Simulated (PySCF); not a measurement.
F3In (SMILES [F][In]([F])[F]), singlet, geometry from GFN2-xTB (such geometries of metal compounds can be far from the true shape) (all electrons, no relativity).

Here is a job for PySCF.
```python
from pyscf import gto, scf

mol = gto.M(
    atom='''
In    0.00000000    0.00000000    0.00000000
F    -1.67769182   -1.02031088    0.03026648
F     0.01519865    1.84496979   -0.67264826
F     1.66249317   -0.82465891    0.64238177
''',
    basis='sto-3g',
    verbose=4,
)

mf = scf.RHF(mol)
mf.kernel()
mf.analyze()
```

**Question.** Give the total energy at the level HF/STO-3G (PySCF).

**Answer.** -5976.9846 Eh

**Question.** Estimate the HOMO energy that HF/STO-3G returns for this input.

**Answer.** -8.74 eV

**Question.** Give the number of basis functions at the level HF/STO-3G.

**Answer.** 42
